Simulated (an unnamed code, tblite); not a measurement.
Complexes of Cu with 10 d electrons: vertical triplet (eV) at several levels, gas phase, relaxed structures; the unnamed code, xTB through tblite. xTB has no spin-polarisation term. Names give formal oxidation states. A dash marks a value that wasn't run or was left out as unsound. The structures are stationary points that may keep the symmetry of their start. Remarks come from the PBE and PBE0 runs and from stability tests at other levels; not every state was tested. HOMO above LUMO (over both spins in singlets and doublets, within one spin in higher multiplets; at PBE or PBE0), or a gap under 0.15 eV within one spin, warns that the state may not be the lowest or that an electron is smeared out.

```tsv
species	state	geometry	GFN1-xTB	GFN2-xTB	PBE-D4/def2-TZVP	r2SCAN-D4/def2-TZVP	PBE0-D4/def2-TZVP	remarks
[Cu(PH3)3]+ (CuP3H9⁺)	singlet	B3LYP-D4/def2-SVP	4.36	5.08	4.42	4.42	4.64	gap within one spin near zero at PBE or PBE0 (triplet)
Cu(PH3)F (CuPH3F)	singlet	r2SCAN-D4/def2-TZVP	4.55	4.56	4.89	4.66	4.60	–
Cu(NH3)(OMe) (CH6CuNO)	singlet	PBE-D4/def2-SVP	5.76	–	3.25	3.32	3.45	–
Cu(IH)Ph (C9H9CuN2)	singlet	PBE-D4/def2-SVP	3.13	2.80	3.70	3.63	3.65	restricted SCF unstable in HF, gap within one spin near zero at PBE or PBE0 (triplet)
Cu(py)(NCS) (C6H5CuN2S)	singlet	r2SCAN-D4/def2-SVP	2.60	2.56	3.00	3.01	3.34	restricted SCF unstable in HF, gap within one spin near zero at PBE or PBE0 (triplet)
Cu(PH3)(NH2) (CuPNH5)	singlet	PBE-D4/def2-TZVP	3.98	3.71	3.66	3.61	3.73	–
Cu(PH3)Me (CH6CuP)	singlet	r2SCAN-D4/def2-TZVP	4.30	3.70	4.16	3.97	4.04	–
Cu(hfac)(PH3) (C5H4CuF6O2P)	singlet	PBE-D4/def2-SVP	2.49	2.53	2.66	2.64	2.71	gap within one spin near zero at PBE or PBE0 (triplet)
Cu(PH3)Ph (C6H8CuP)	singlet	r2SCAN-D4/def2-SVP	3.33	3.16	3.66	3.60	3.85	restricted SCF unstable in HF, gap within one spin near zero at PBE or PBE0 (triplet)
Cu(NH3)(NCS) (CH3CuN2S)	singlet	PBE-D4/def2-SVP	4.33	4.33	3.77	3.92	4.20	gap within one spin near zero at PBE or PBE0 (triplet)
```

Timing: r2SCAN-D4/def2-SVP relaxation in the unnamed code (2 runs, 15 to 16 atoms), 14 to 25 s each on 4 threads. The times give a sense of scale. The hosts were shared, so the times are rough. The unnamed code was a development build.
